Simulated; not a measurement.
All-electron atom: Dy2+ in [Xe] 4f10. Method: scalar-relativistic Kohn-Sham, PBE, spin-polarised, spherical densities, finite nucleus; open shells are filled with parallel spins first (spin-orbit coupling, left out, can overturn this in heavy ions); Fermi nuclear charge, rms radius 5.2218 fm; computed with a radial shooting solver on a logarithmic mesh with Libxc functionals.

X-ray form factor f0, the Fourier transform of the density (f0(0) = 64):

sin(theta)/lambda (1/angstrom),f0 (electrons)
0.05,63.306
0.1,61.357
0.15,58.487
0.2,55.106
0.25,51.577
0.3,48.151
0.4,42.067
0.5,37.074
0.6,32.925
0.8,26.382
1,21.732
1.25,18.009
1.5,15.640
2,12.092

Time and hardware: the run behind this took 0.38 s on one thread (processor not recorded).
